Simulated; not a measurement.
Saddle point of CH6GaNO, singlet (CH₆GaNO ([CH3][O][GaH][NH2]) → GaNH₂ ([NH][GaH]) + CH₄O ([CH3][OH]) (still joined by a long Ga–O bond); bonds formed: O2–H5; bonds broken: N4–H5; bonds weakened to dative contacts: Ga1–O2), PBE0-D4/def2-TZVP structure:

```
10
angstrom
Ga -1.3657 -0.4489 0.7870
O 0.4702 -0.5783 -0.0817
C 1.4949 0.3896 0.0150
N -1.7059 -0.1625 -0.9013
H -0.2681 -0.3804 -0.8908
H -1.3516 -0.6190 2.3110
H 1.9399 0.3488 1.0116
H 2.2749 0.1769 -0.7206
H 1.1101 1.4003 -0.1622
H -2.5986 -0.1264 -1.3680
```

Energies are electronic, without zero-point energy. Barriers and step energies count from the start structure reached by relaxing down the imaginary mode; all methods use the PBE0-D4 structures, on which another method's saddle can fall below an end. Computed with an electronic-structure code (basis: def2-TZVPP, with def2-QZVPP for the basis limit); correlated methods freeze the cores. Filled d shells of the heavier atoms are correlated. The def2 sets are not built for correlating such inner shells, so the correlated values are less sure here. B3LYP uses VWN-RPA correlation. Extrapolation: Hartree–Fock as exp(−7.88 √X), correlation as X^−2.97.

```json
{"method": "SPW92", "barrier (eV)": "1.810", "step energy (eV)": "1.883"}
{"method": "PBE-D4", "barrier (eV)": "1.958", "step energy (eV)": "1.921"}
{"method": "BLYP-D4", "barrier (eV)": "2.020", "step energy (eV)": "1.924"}
{"method": "r2SCAN-D4", "barrier (eV)": "2.147", "step energy (eV)": "2.097"}
{"method": "B97M-V", "barrier (eV)": "2.281", "step energy (eV)": "2.147"}
{"method": "PBE0-D4", "barrier (eV)": "?", "step energy (eV)": "2.163"}
{"method": "B3LYP-D4", "barrier (eV)": "?", "step energy (eV)": "2.125"}
{"method": "r2SCAN0-D4", "barrier (eV)": "2.321", "step energy (eV)": "2.264"}
{"method": "BHLYP-D4", "barrier (eV)": "2.514", "step energy (eV)": "2.394"}
{"method": "CAM-B3LYP-D4", "barrier (eV)": "2.327", "step energy (eV)": "2.254"}
{"method": "wB97X-V", "barrier (eV)": "2.379", "step energy (eV)": "2.306"}
{"method": "wB97M-V", "barrier (eV)": "2.298", "step energy (eV)": "2.205"}
{"method": "B2PLYP", "barrier (eV)": "2.231", "step energy (eV)": "2.118"}
{"method": "PBE-QIDH", "barrier (eV)": "?", "step energy (eV)": "2.252"}
{"method": "RPA on PBE", "barrier (eV)": "2.184", "step energy (eV)": "2.051"}
{"method": "HF", "barrier (eV)": "2.990", "step energy (eV)": "2.772"}
{"method": "MP2", "barrier (eV)": "2.186", "step energy (eV)": "2.091"}
{"method": "CCSD", "barrier (eV)": "2.403", "step energy (eV)": "2.272"}
{"method": "CCSD(T)", "barrier (eV)": "2.257", "step energy (eV)": "2.137"}
```

Problem. Fill in the withheld barriers. (An estimate is asked for; the value comes from the calculation.)

Solution. The calculation gives: PBE-QIDH 2.322; B3LYP-D4 2.223; PBE0-D4 2.212 eV. Each is the energy of the saddle less that of the start structure, by the same method.

For comparison, the barrier by CCSD(T) at an estimated basis limit (MP2 extrapolated from triple and quadruple zeta, plus CCSD(T) − MP2 in triple zeta) is 2.267 eV.

The T1 diagnostic stays at or below 0.018.

Labels in which every atom is bracketed show which atoms are joined, not bond orders.

For scale, one of the runs: CCSD(T)/def2-TZVPP, 225 basis functions (an equivalent command: `dft run in.yaml --threads 4`). Hardware: 4 CPU threads, shared host. Wall time 70 s; peak host memory 3.8 GiB.
